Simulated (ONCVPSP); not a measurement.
## What one change does to a pseudopotential (Cm, ONCV)

```json
{
 "Element": "curium (Cm)",
 "Generator": "ONCVPSP 4.0.1",
 "Type": "optimised norm-conserving Vanderbilt (ONCV)",
 "Functional": "PBEsol",
 "Relativity": "fully relativistic",
 "Frozen core": "[Xe] 4f14 5d10",
 "Valence charge": "18",
 "Reference configuration": "5f7 6s2 6p6 6d1 7s2",
 "Partial waves": "6s+7s: rc 2.60 bohr, ncon 4, nbas 8, qcut 5.3 1/bohr, 3 projectors, debl 0.4 Ha; 6p: rc 1.85 bohr, ncon 4, nbas 8, qcut 4.3 1/bohr, 2 projectors, debl 1.2 Ha; 6d: rc 4.00 bohr, ncon 4, nbas 9, qcut 4.5 1/bohr, 1 projector; 5f: rc 1.50 bohr, ncon 3, nbas 7, qcut 11.4 1/bohr, 2 projectors, debl 0.6 Ha",
 "Local potential": "polynomial inside 1.25 bohr (lpopt 5, dvloc0 4 Ha)",
 "Core correction": "Teter function fitted to the true core (icmod 2), fcfact 0.65"
}
```

Open shells are filled in proportion to 2j + 1.

All-electron outer shells of the reference configuration (PBEsol, scalar-relativistic, ld1.x):

```json
{"shell": "5d", "level (eV)": "-120.98", "outermost node (bohr)": "0.40", "outermost maximum (bohr)": "0.73"}
{"shell": "6s", "level (eV)": "-56.11", "outermost node (bohr)": "0.72", "outermost maximum (bohr)": "1.23"}
{"shell": "6p", "level (eV)": "-25.98", "outermost node (bohr)": "0.82", "outermost maximum (bohr)": "1.49"}
{"shell": "5f", "level (eV)": "-6.81", "outermost node (bohr)": "0.40", "outermost maximum (bohr)": "0.91"}
{"shell": "7s", "level (eV)": "-4.56", "outermost node (bohr)": "1.60", "outermost maximum (bohr)": "3.23"}
{"shell": "6d", "level (eV)": "-2.03", "outermost node (bohr)": "0.98", "outermost maximum (bohr)": "2.25"}
```

Change: all radii but the core radius scaled by about 0.92 (s 2.40, p 1.70, d 3.68, f 1.38 bohr); local potential polynomial inside 1.16 bohr (lpopt 5, dvloc0 4 Ha).

Cutoffs: the cutoffs (Ha) at which the residual kinetic energy of the hardest occupied pseudo-wave falls to 1 and 0.1 mHa per electron; they do not see the model core or the augmentation charge, which bear on the density cutoff. Errors are all-electron minus pseudo energies relative to the spin-unpolarised reference configuration.

Task: How do hardness, ghosts and transferability respond?

Result: The potential gets harder (50 Ha and 59 Ha → 60 Ha and 73 Ha); a bound ghost appears in s, which as a rule spoils a file; of the 3 tests that both files solve, the error grows in 0 and shrinks in 2 by more than 15 % and 0.3 meV (median size 6.5 → 2.5 meV). A smaller radius makes the pseudo-wave follow the all-electron one further in, where it bends more sharply, so more plane waves are needed.

```csv
quantity,base,changed
"cutoff, loose",50 Ha,60 Ha
"cutoff, tight",59 Ha,73 Ha
loose cutoff by channel,"s 8.1 Ha, p 35 Ha, d 5.4 Ha, f 50 Ha","s 9.2 Ha, p 60 Ha, d 5.7 Ha, f 52 Ha"
bound ghosts,none,s
GHOST(+) flags under 300 eV,"s at 29.0 eV, p3/2 at 93.6 eV, p1/2 at 135.7 eV","d5/2 at 35.7 eV, p3/2 at 55.9 eV, p1/2 at 113.8 eV"
tests with a reliable result,3 of 4,3 of 4
"error for 5f7 6s2 6p6 6d1 7s1, meV [ΔE 7.19 eV]",-1.0,-0.5
"error for 5f7 6s2 6p6 6d1 7s0, meV [ΔE 20.00 eV]",-6.5,-2.5
"error for 5f6 6s2 6p6 6d2 7s2, meV [ΔE 6.00 eV]",-44,-42
"rms error of d²Exc/dni dnj with the model core, mHa",2.63,2.66
```

 A true bound ghost makes a file unfit for plane-wave use even where its test errors are small: the radial tests pick states by their node count and pass the ghost by.

Two timed runs behind this needed 12 s of wall time each, on one thread (processor not recorded).
